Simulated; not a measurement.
I3+, 50 electrons, occupied as [Kr] 4d10 5s2 5p1.5 6s0.5 (fractional occupations, a model configuration).

All-electron calculation, Dirac Kohn-Sham, BP86, spin-unpolarised, spherical densities, point nucleus; open shells are shared between the two j in proportion to 2j + 1. Program: a radial shooting solver on a logarithmic mesh with Libxc functionals.

Energy parts (eV):
| part | energy |
|---|---|
| total | -193682.401 |
| kinetic | 205308.517 |
| electron-nucleus | -468970.929 |
| Hartree | 74924.626 |
| exchange-correlation | -4944.615 |

Orbitals (lengths in bohr, moments of r in powers of bohr; <r^-3> diverges for s and p1/2; r(max) is where P^2 peaks):
orbital  occ.  eigenvalue (eV)      <r>  <r^-3>   r(max)  small-component weight
1s1/2       2        -33002.35  0.02722       -  0.01753                3.81e-02
2s1/2       2        -5126.986   0.1167       -  0.09924                8.15e-03
2p1/2       2        -4812.597  0.09845       -  0.07612                8.18e-03
2p3/2       4        -4513.713   0.1041    5232  0.08092                7.76e-03
3s1/2       2        -1062.932   0.3137       -   0.2858                2.41e-03
3p1/2       2        -932.9466   0.3040       -   0.2722                2.36e-03
3p3/2       4        -876.7040   0.3155    1006   0.2829                2.24e-03
3d3/2       4        -647.6808   0.2865   161.0   0.2300                2.12e-03
3d5/2       6        -635.8554   0.2901   148.9   0.2330                2.09e-03
4s1/2       2        -215.2836   0.7393       -   0.6805                6.91e-04
4p1/2       2        -169.8980   0.7718       -   0.6983                6.29e-04
4p3/2       4        -158.9123   0.7998   196.8   0.7226                5.93e-04
4d3/2       4         -85.8798   0.9084   24.11   0.7723                4.53e-04
4d5/2       6         -84.1468   0.9193   22.09   0.7809                4.44e-04
5s1/2       2         -48.4820    1.814       -    1.642                1.40e-04
5p1/2     0.5         -37.1365    2.042       -    1.824                1.12e-04
5p3/2       1         -35.6294    2.110   27.11    1.888                1.06e-04
6s1/2     0.5         -18.7092    3.876       -    3.714                4.13e-05

The highest occupied level is 6s1/2 at -18.709 eV. Summed over all electrons, <r^2> = 40.34 bohr^2, which gives a Langevin (diamagnetic) susceptibility term of -32 x 10^-6 cm^3/mol.

Run on one thread of a shared host, so times are rough (Arm Neoverse V2): 0.13 s of CPU time, 0.13 s wall, 14 iterations on 2546 mesh points.
